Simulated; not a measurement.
Reaction (isomerisation): `C1=C[SiH2]OC1` → `O=C1CC[SiH2]1`

Calculated with an electronic-structure code (gas phase, PBE0-D4/def2-TZVP geometries, no zero-point term in ΔE). CBS: MP2 limit from def2 TZ/QZ plus the TZ coupled-cluster correction, frozen cores. DFT in def2-TZVPP. HSE06 is defined as in plane-wave codes.

| level | ΔE (kJ/mol) |
| --- | --- |
| PBE0-D4 | 125.3 |
| r2SCANh-D4 | 133.5 |
| HSE06-D4 | 125.2 |
| BHLYP-D4 | 150.5 |
| BLYP | 116.7 |
| HSE06 | 124.2 |
| CCSD/def2-SVP | 120.5 |
| SCS-MP2/def2-QZVPP | 144.7 |

Problem. What does CCSD(T)/CBS give? (Best estimate.)

Solution. The program gave: +142.4 kJ/mol. The listed levels differ from it by -17.1, -8.9, -17.2, 8.1, -25.7, -18.2, -21.9, 2.3 kJ/mol.

Problem. What do rigid-rotor, harmonic-oscillator terms from PBE0-D4/def2-TZVP frequencies (298.15 K, 1 bar) make of the CCSD(T)/CBS value? (An estimate is asked.)

Solution. The program gave: ΔZPE = -7.6 kJ/mol, ΔH = +136.8 kJ/mol, ΔS = 16 J/(mol·K), ΔG = +131.9 kJ/mol.

Largest T1 diagnostic among the species: 0.015.

From PBE to PBE0 (25 % exact exchange), in def2-TZVPP and without D4, ΔE moves by +16.3 kJ/mol. At CCSD(T), def2-SVP lies −26.6 kJ/mol from the extrapolated value and def2-TZVPP −4.1 kJ/mol. In def2-TZVPP, CCSD(T) changes the Hartree–Fock value by −21.6 kJ/mol (the triples alone add −4.5 kJ/mol) and MP2 changes it by −17.9 kJ/mol.

CCSD(T)/CBS has its own doubt, a few kJ/mol and more with outer-core shells, so smaller differences from it don't rank the levels.

Wall times of runs on species here (11 atoms): BHLYP-D4/def2-TZVPP single point (2 runs), 1.7 to 2.6 s each; r2SCANh-D4/def2-TZVPP single point (2 runs), 2.5 to 4.5 s each; PBE0-D4/def2-TZVP relaxation (2 runs), 22 to 23 s each; PBE0-D4/def2-TZVP vibrational analysis (2 runs), 2.2 to 2.3 min each. They ran on 4 threads of Arm Neoverse V1 or virtual AMD Turin. The hosts were shared with other jobs. The program was a development build.
